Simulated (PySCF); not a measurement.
## Identify the compound

The spectra below were simulated for a compound C6H10Si.

1H NMR (400 MHz, computed): δ 7.20 (m, 1H), 5.83 (m, 1H), 4.46 (m, 2H), 2.03 (d, 3H), 1.88 (m, 2H), 1.33 (t, 1H).

13C{1H} NMR (computed): δ 157.7 (CH), 126.0 (CH), 87.1 (C), 74.3 (CH), 27.1 (CH3), 0.9 (CH2).

Theoretical values (PySCF 2.14.0 with density-fitted response routines): NMR shieldings at PBE0/pcSseg-1/GIAO, geometry: GFN2-xTB. Single conformer, no solvent, non-relativistic, rapidly exchanging positions averaged.

Chemical shifts δ = σref − σ; 1H (31.72 ppm) and 13C (186.93 ppm) against TMS, all at this level.

Deduce the structure.

Answers


The formula gives 3 degrees of unsaturation (no ring in the answer). 6 carbon signals for 6 carbons: no two carbons are equivalent. Carbon types of the structure: 1 × C, 3 × CH, 1 × CH2, 1 × CH3, leaving 2 H on heteroatoms. δC 157.7, 126.0: alkene CH; an sp2 carbon of a C=C bond. δC 87.1: alkyne carbon; sp carbons lie upfield of alkene carbons because the cylindrical π system leaves one tensor component strongly shielded. δC 74.3: terminal alkyne carbon; the triple bond shields along its axis, which puts it between sp3 and sp2 carbons. δC 0.9: propargylic sp3 CH2 bonded to Si; an electropositive neighbour leaves it electron-rich and shielded. δH 7.20, 5.83: hydrogen on an alkene CH; attached to an sp2 carbon and in the plane of the double bond. δH 2.03: hydrogen on an allylic methyl carbon; allylic position. δH 1.33: hydrogen on a terminal alkyne carbon; it lies on the axis of the triple bond, in its shielding cone.

The compound is SMILES C#CC[SiH2]/C=C/C.

The data come from this structure; uniqueness wasn't tested.

Shifts are as computed. Against solution values, carbons near 30 ppm lie about +3 ppm off and those near 130 ppm about +5 ppm. Of 1309 compounds with measured shifts, 239 miss one by over three times the rms of a fit or turn the order of signals round; such compounds aren't used in these exercises. Multiplicities follow the n + 1 count of equivalent neighbours, as no J values were calculated; m marks all less simple cases, F and P coupling included.

The PBE0/pcSseg-1 NMR shielding run behind this (17 atoms in its input) needed 40 s of wall time on one thread of Arm Neoverse N1, with a peak memory of 0.8 GiB. The host was shared, so the time is rough.
